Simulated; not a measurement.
C₄HCoO₄, charge +2, singlet, at a GFN2-xTB geometry of the parent state (such geometries of metal compounds can be far from the true shape) (a state made from the parent by changing its charge); PBE/def2-SV(P).

The program was given this input:
Input:
```yaml
crystal:
  periodic: [false, false, false]
  atoms:
    - {symbol: Co, position_ang: [0.16866841, -0.21594632, 0.06853971]}
    - {symbol: O, position_ang: [2.11576714, 0.29848456, -2.06833429]}
    - {symbol: C, position_ang: [1.35421924, 0.10880843, -1.24378571]}
    - {symbol: O, position_ang: [0.72658796, 0.75338840, 2.78353125]}
    - {symbol: C, position_ang: [0.50304980, 0.38753436, 1.72901993]}
    - {symbol: O, position_ang: [-1.56131369, 1.99895132, -0.63445186]}
    - {symbol: C, position_ang: [-0.88158165, 1.12868977, -0.35823750]}
    - {symbol: O, position_ang: [-1.88689263, -2.27515241, -0.32693741]}
    - {symbol: C, position_ang: [-1.09826619, -1.46809481, -0.17680757]}
    - {symbol: H, position_ang: [1.02823552, -1.31645086, 0.41783143]}
basis:
  gaussian:
    orbitals: def2-SV_P_.json
hamiltonian:
  xc: pbe
total_charge: 2
```
The basis file holds def2-SV(P) in the JSON format of the Basis Set Exchange.

The log (banner, timings and long lists left out):

```
Functional definition: PBE
1574 factors; their error is unknown
mean field evaluation 1: about -49888.2029 eV, gradient 1.5e2 eV
mean field evaluation 2: about -49407.9132 eV, gradient 3.7e2 eV
mean field evaluation 4: about -49837.6603 eV, gradient 2.1e2 eV
mean field evaluation 8: about -49922.8042 eV, gradient 1.6e-1 eV
mean field evaluation 16: about -49922.8043 eV, gradient 1.7e-4 eV
mean field evaluation 32: about -49922.8043 eV, gradient 9.9e-5 eV
mean field evaluation 64: about -49922.8012 eV, gradient 8.5e-6 eV
mean field evaluation 96: about -49918.9667 eV, gradient 1.7e1 eV
mean field -49922.80430661 eV, -1834.6292193757 hartree, gradient 7.8e-6 eV, S^2 0.000000; 7 other end points of the search recorded, 0 dependent functions left out
reference -49922.80433790 eV, -1834.6292205259 hartree; 41, 41 occupied and 97, 97 virtual orbitals, 1574 factors
Total energy: -49922.80433790 eV, -1834.6292205259 hartree
```
